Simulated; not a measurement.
Species: neutral copernicium. Configuration: [Hg] 5f14 6p5.5 6d10 7s2 7d0.5 (fractional occupations, a model configuration).

All-electron calculation, Dirac Kohn-Sham, Wu-Cohen GGA, spin-unpolarised, spherical densities, finite nucleus; open shells fill j = l - 1/2 first; Fermi nuclear charge, rms radius 6.07 fm (estimated from 0.836 A^(1/3) + 0.57 fm). Program: a radial shooting solver on a logarithmic mesh with Libxc functionals.

Energy parts (eV):
total: -1288518.57
kinetic: 1838546.63
electron-nucleus: -3567447.78
Hartree: 459435.75
exchange-correlation: -19053.16

Orbitals (lengths in bohr, moments of r in powers of bohr; r(max) is where P^2 peaks; r(90%) holds 90 % of the orbital's charge):
[
 {"orbital": "1s1/2", "occ.": "2", "eigenvalue (eV)": "-191326.2", "r(90%)": "0.0187", "<1/r>": "185.8", "r(max)": "0.005282"},
 {"orbital": "2s1/2", "occ.": "2", "eigenvalue (eV)": "-38865.14", "r(90%)": "0.0652", "<1/r>": "49.80", "r(max)": "0.03464"},
 {"orbital": "2p1/2", "occ.": "2", "eigenvalue (eV)": "-37909.48", "r(90%)": "0.0548", "<1/r>": "50.57", "r(max)": "0.02255"},
 {"orbital": "2p3/2", "occ.": "4", "eigenvalue (eV)": "-27068.52", "r(90%)": "0.0728", "<1/r>": "28.75", "r(max)": "0.03458"},
 {"orbital": "3s1/2", "occ.": "2", "eigenvalue (eV)": "-10406.33", "r(90%)": "0.159", "<1/r>": "17.43", "r(max)": "0.09979"},
 {"orbital": "3p1/2", "occ.": "2", "eigenvalue (eV)": "-9927.148", "r(90%)": "0.151", "<1/r>": "17.52", "r(max)": "0.09065"},
 {"orbital": "3p3/2", "occ.": "4", "eigenvalue (eV)": "-7307.889", "r(90%)": "0.184", "<1/r>": "11.72", "r(max)": "0.1139"},
 {"orbital": "3d3/2", "occ.": "4", "eigenvalue (eV)": "-6543.886", "r(90%)": "0.163", "<1/r>": "11.62", "r(max)": "0.08610"},
 {"orbital": "3d5/2", "occ.": "6", "eigenvalue (eV)": "-6096.184", "r(90%)": "0.171", "<1/r>": "10.76", "r(max)": "0.09178"},
 {"orbital": "4s1/2", "occ.": "2", "eigenvalue (eV)": "-2967.976", "r(90%)": "0.329", "<1/r>": "7.409", "r(max)": "0.2211"},
 {"orbital": "4p1/2", "occ.": "2", "eigenvalue (eV)": "-2731.354", "r(90%)": "0.326", "<1/r>": "7.348", "r(max)": "0.2152"},
 {"orbital": "4p3/2", "occ.": "4", "eigenvalue (eV)": "-1985.814", "r(90%)": "0.387", "<1/r>": "5.375", "r(max)": "0.2578"},
 {"orbital": "4d3/2", "occ.": "4", "eigenvalue (eV)": "-1614.639", "r(90%)": "0.383", "<1/r>": "5.208", "r(max)": "0.2438"},
 {"orbital": "4d5/2", "occ.": "6", "eigenvalue (eV)": "-1494.197", "r(90%)": "0.399", "<1/r>": "4.900", "r(max)": "0.2547"},
 {"orbital": "4f5/2", "occ.": "6", "eigenvalue (eV)": "-1007.037", "r(90%)": "0.381", "<1/r>": "4.686", "r(max)": "0.2082"},
 {"orbital": "4f7/2", "occ.": "8", "eigenvalue (eV)": "-971.6312", "r(90%)": "0.388", "<1/r>": "4.572", "r(max)": "0.2128"},
 {"orbital": "5s1/2", "occ.": "2", "eigenvalue (eV)": "-768.2238", "r(90%)": "0.639", "<1/r>": "3.420", "r(max)": "0.4406"},
 {"orbital": "5p1/2", "occ.": "2", "eigenvalue (eV)": "-662.1207", "r(90%)": "0.654", "<1/r>": "3.322", "r(max)": "0.4443"},
 {"orbital": "5p3/2", "occ.": "4", "eigenvalue (eV)": "-448.8953", "r(90%)": "0.774", "<1/r>": "2.557", "r(max)": "0.5245"},
 {"orbital": "5d3/2", "occ.": "4", "eigenvalue (eV)": "-293.5883", "r(90%)": "0.833", "<1/r>": "2.354", "r(max)": "0.5421"},
 {"orbital": "5d5/2", "occ.": "6", "eigenvalue (eV)": "-263.4032", "r(90%)": "0.870", "<1/r>": "2.226", "r(max)": "0.5647"},
 {"orbital": "5f5/2", "occ.": "6", "eigenvalue (eV)": "-80.6321", "r(90%)": "1.06", "<1/r>": "1.852", "r(max)": "0.6081"},
 {"orbital": "5f7/2", "occ.": "8", "eigenvalue (eV)": "-74.3037", "r(90%)": "1.08", "<1/r>": "1.804", "r(max)": "0.6206"},
 {"orbital": "6s1/2", "occ.": "2", "eigenvalue (eV)": "-139.8735", "r(90%)": "1.31", "<1/r>": "1.516", "r(max)": "0.8745"},
 {"orbital": "6p1/2", "occ.": "2", "eigenvalue (eV)": "-101.6866", "r(90%)": "1.41", "<1/r>": "1.405", "r(max)": "0.9176"},
 {"orbital": "6p3/2", "occ.": "3.5", "eigenvalue (eV)": "-57.5262", "r(90%)": "1.75", "<1/r>": "1.073", "r(max)": "1.112"},
 {"orbital": "6d3/2", "occ.": "4", "eigenvalue (eV)": "-14.6859", "r(90%)": "2.45", "<1/r>": "0.8011", "r(max)": "1.337"},
 {"orbital": "6d5/2", "occ.": "6", "eigenvalue (eV)": "-11.3316", "r(90%)": "2.68", "<1/r>": "0.7363", "r(max)": "1.422"},
 {"orbital": "7s1/2", "occ.": "2", "eigenvalue (eV)": "-12.9675", "r(90%)": "3.44", "<1/r>": "0.5432", "r(max)": "2.043"},
 {"orbital": "7d3/2", "occ.": "0.5", "eigenvalue (eV)": "-0.4355", "r(90%)": "22.2", "<1/r>": "0.07325", "r(max)": "15.73"}
]

The highest occupied level is 7d3/2 at -0.435 eV. The density falls to 0.001 e/bohr^3 at r = 4.15 bohr.

Empty levels of this run are not shown, since the potential may be unsettled where no density lies.

Time and hardware: the calculation behind this took 0.87 s of wall time on one thread (processor not recorded).
